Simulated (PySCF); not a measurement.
Energies: M06-2X/def2-TZVP (PySCF, density fitting, integration grid level 3) on PBE0-D3(BJ)/def2-SVP structures. Enthalpies at 298.15 K use unscaled PBE0-D3(BJ)/def2-SVP harmonic frequencies.

Question: Rank by C–H bond dissociation enthalpy (kJ/mol), weakest such bond computed, lowest first.
A. chlorodimethylborane, `CB(C)Cl` (C2H6BCl)
B. dimethylaluminum chloride, `[CH3][Al]([CH3])[Cl]` (C2H6AlCl)
C. difluorochloromethane, `FC(F)Cl` (CHClF2)
D. `C1=C[SiH2]C=C1` (C4H6Si)
E. 2-fluoropropene, `C=C(C)F` (C3H5F)

Answer: E (375), A (395), B (409), C (419), D (451).

Sites or products: chlorodimethylborane: `[CH2]B(C)Cl` + H•; 2-fluoropropene: `[CH2]C(=C)F` + H•; difluorochloromethane: `F[C](F)Cl` + H•; silole: `[C]1=C[SiH2]C=C1` + H•; dimethylaluminum chloride: `[CH2][Al]([CH3])[Cl]` + H•.

Others at the same level:
```
                               molecule  C–H bond dissociation enthalpy (kJ/mol), weakest such bond computed
ethylidifluoroborane, CCB(F)F (C2H5BF2)                                                                  380
                   O=CC(F)(F)F (C2HF3O)                                                                  384
 epifluorohydrin, FC[C@@H]1CO1 (C3H5FO)                                                                  403
          methylsilane, C[SiH3] (CH6Si)                                                                  420
                     C=C[SiH3] (C2H6Si)                                                                  423
vinyldifluoroborane, C=CB(F)F (C2H3BF2)                                                                  425
```

Time and hardware: 11 timed runs behind this (inputs of 5 to 11 atoms) took 1.8 to 15 min of wall time each (median 7.9 min), on one thread of various Arm Neoverse and Intel Xeon processors. The hosts were shared with other jobs, which can slow a run.
